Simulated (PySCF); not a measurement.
Isomers of C3H4O. All species are isolated molecules in the gas phase. One relaxed conformer stands for each flexible species; it need not be the lowest. Strings in code marks are SMILES.

The S1 excitation (TDA) from two functionals at the same geometries (M06-2X/def2-TZVP), both in PySCF: PBE-D3(BJ)/def2-TZVP and B3LYP-D3(BJ)/def2-TZVP. B3LYP has the VWN-RPA correlation part, as in Gaussian. Excitations are Tamm–Dancoff values on a coarser integration grid. The basis has no diffuse functions, so Rydberg states are missing or too high.

```
species                           PBE-D3(BJ)/def2-TZVP (eV)
--------------------------------  -------------------------
`C#CCO`                                                5.99
`C#COC`                                                6.12
`C=C1CO1`                                              6.32
`CC=C=O`                                               3.57
`C1CC1=O`                                              3.69
`OC1=CC1` (H–O–C–C torsion 180°)                       5.34
```

**Question.** What does B3LYP-D3(BJ)/def2-TZVP give for each?

**Answer.** 
- `C#CCO`: 6.27
- `C#COC`: 6.34
- `C=C1CO1`: 6.74
- `CC=C=O`: 3.64
- `C1CC1=O`: 3.83
- `OC1=CC1` (H–O–C–C torsion 180°): 5.72
Over these rows, drawn at random from the members with no instability flagged (it was tested for open shells, ions and some series alone), PBE minus B3LYP-D3(BJ): mean -0.25 eV, from -0.42 eV to -0.08 eV.
